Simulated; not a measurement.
Species: the mendelevium ion Md72+. Configuration: [Ar] 3d10 4s1. Calculated with a radial shooting solver on a logarithmic mesh with Libxc functionals: Dirac Kohn-Sham, PBE, spin-unpolarised, spherical densities, finite nucleus; Fermi nuclear charge, rms radius 5.89 fm (estimated from 0.836 A^(1/3) + 0.57 fm).

Normalised radial functions P(r) = r R(r) (large component), r in bohr:

```
   r/bohr * 3s1/2, o 3p3/2, + 3d3/2 (the largest magnitude, 3, reaches the edge; | marks zero, & curves that meet)
0.0004969                             &   *
0.0007065                             &     *
 0.001005                             &      *
  0.00144                             &       *
 0.002048                             +o        *
 0.002911                             +o         *
  0.00414                             + o        *
 0.005934                             +  o      *
 0.008437                             |+   o *
    0.012                             |+*      o
  0.01706                       *     | +          o
  0.02445               *             |    +          o
  0.03477            *                |         +     o
  0.04943                     *       |       o        +
  0.07029                     o       |         *             +
   0.1007      o                      |                          &
   0.1433   o                         |                     +   *
   0.2037              o              |          +*
   0.2896                         o   |  &
   0.4151                             &
   0.5903                             &
   0.8394                             &
```

3s1/2: eigenvalue -12002.5 eV, 2 radial nodes at r = 0.0131, 0.0586 bohr, <r> = 0.125 bohr, 90 % of the charge inside 0.185 bohr. 3p3/2: eigenvalue -10092.9 eV, 1 radial node at r = 0.0601 bohr, <r> = 0.135 bohr, 90 % of the charge inside 0.202 bohr. 3d3/2: eigenvalue -9524.1 eV, 0 radial nodes, <r> = 0.116 bohr, 90 % of the charge inside 0.179 bohr.

The run behind this took 0.11 s on one thread (processor not recorded).
